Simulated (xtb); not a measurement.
xtb input:

```bash
xtb mol.xyz --gfn 2 --sp --chrg 1 --uhf 0
```
mol.xyz:
```
16

C     -0.15940054     1.57954574     0.24414693
C     -0.58632340     0.13898903     0.30069527
C     -1.82138182    -0.21804191    -0.47909186
O      0.53910135    -0.76358318    -0.30400201
C      1.88247956    -0.77151140     0.31497741
H      0.74693558     1.77418607     0.81533264
H     -0.95501857     2.17928420     0.69004743
H     -0.02907078     1.92168892    -0.78426142
H     -0.61641175    -0.25258926     1.31557562
H     -1.75598714     0.11900883    -1.51622686
H     -2.02295121    -1.28766876    -0.44864277
H     -2.66894606     0.29743958    -0.02481147
H      2.37373398     0.18120732     0.14188235
H      2.41739053    -1.59731512    -0.14381901
H      1.71769010    -0.95733920     1.37092998
H      0.58758162    -0.64312596    -1.26835686
```

**Question.** Predict the final energy.

**Answer.** -17.77515 Eh (GFN2-xTB).

It need not be the lowest isomer of its formula.
